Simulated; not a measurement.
H I, 1 electrons, occupied as 1s1.

Calculated with a radial shooting solver on a logarithmic mesh with Libxc functionals: Dirac Kohn-Sham, SOGGA, spin-unpolarised, spherical densities, finite nucleus; Gaussian nuclear charge, rms radius 0.8783 fm.

Energy parts (hartree):
part                    energy
total                 -0.44513
kinetic                0.43348
electron-nucleus      -0.93015
Hartree                0.28580
exchange-correlation  -0.23426

Orbitals (lengths in bohr, moments of r in powers of bohr):
| orbital | occ. | eigenvalue (hartree) | <r^2> | <1/r> | <r^4> |
|---|---|---|---|---|---|
| 1s1/2 | 1 | -0.22840 | 3.758 | 0.9301 | 38.60 |

The highest occupied level is 1s1/2 at -6.215 eV. The density falls to 0.001 e/bohr^3 at r = 3.01 bohr. The electron density at the nucleus is 0.279 e/bohr^3.

Time and hardware: the calculation behind this took 0.06 s of wall time on one thread (processor not recorded).
